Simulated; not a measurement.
Og, configuration [Rn] 5f14 6d10 7s2 7p6 (a chosen configuration; the ground configuration is not known).

Calculated with a radial shooting solver on a logarithmic mesh with Libxc functionals: scalar-relativistic Kohn-Sham, PBE, spin-unpolarised, spherical densities, finite nucleus; Fermi nuclear charge, rms radius 6.14 fm (estimated from 0.836 A^(1/3) + 0.57 fm).

Energy parts (hartree):
total: -54157.1532
kinetic: 75574.4539
electron-nucleus: -147804.6111
Hartree: 18829.2594
exchange-correlation: -756.2554

Orbitals (lengths in bohr, moments of r in powers of bohr):
1s: occ. 2; eigenvalue (hartree) -8183.804; <r^4> 4.362e-08; <r^2> 0.0001153
2s: occ. 2; eigenvalue (hartree) -1713.506; <r^4> 5.092e-06; <r^2> 0.001664
2p: occ. 6; eigenvalue (hartree) -1232.497; <r^4> 7.048e-06; <r^2> 0.001858
3s: occ. 2; eigenvalue (hartree) -465.7255; <r^4> 0.0001844; <r^2> 0.01098
3p: occ. 6; eigenvalue (hartree) -338.3948; <r^4> 0.0003032; <r^2> 0.01390
3d: occ. 10; eigenvalue (hartree) -269.7669; <r^4> 0.0002504; <r^2> 0.01202
4s: occ. 2; eigenvalue (hartree) -137.1903; <r^4> 0.003416; <r^2> 0.04896
4p: occ. 6; eigenvalue (hartree) -96.10248; <r^4> 0.006019; <r^2> 0.06463
4d: occ. 10; eigenvalue (hartree) -70.06738; <r^4> 0.007369; <r^2> 0.06998
4f: occ. 14; eigenvalue (hartree) -47.01771; <r^4> 0.006471; <r^2> 0.06240
5s: occ. 2; eigenvalue (hartree) -37.95822; <r^4> 0.04734; <r^2> 0.1851
5p: occ. 6; eigenvalue (hartree) -24.09003; <r^4> 0.09173; <r^2> 0.2563
5d: occ. 10; eigenvalue (hartree) -14.39893; <r^4> 0.1515; <r^2> 0.3238
5f: occ. 14; eigenvalue (hartree) -5.69295; <r^4> 0.2935; <r^2> 0.4301
6s: occ. 2; eigenvalue (hartree) -8.14826; <r^4> 0.7074; <r^2> 0.7162
6p: occ. 6; eigenvalue (hartree) -4.11511; <r^4> 1.754; <r^2> 1.115
6d: occ. 10; eigenvalue (hartree) -1.32646; <r^4> 5.592; <r^2> 1.910
7s: occ. 2; eigenvalue (hartree) -1.02043; <r^4> 18.73; <r^2> 3.587
7p: occ. 6; eigenvalue (hartree) -0.26144; <r^4> 111.4; <r^2> 8.292

The highest occupied level is 7p at -7.114 eV. The electron density at the nucleus is 7.185e+07 e/bohr^3 (large components only). Summed over all electrons, <r^2> = 97.62 bohr^2, which gives a Langevin (diamagnetic) susceptibility term of -77.3 x 10^-6 cm^3/mol.

Run time: the calculation behind this needed 0.25 s on one thread (processor not recorded).
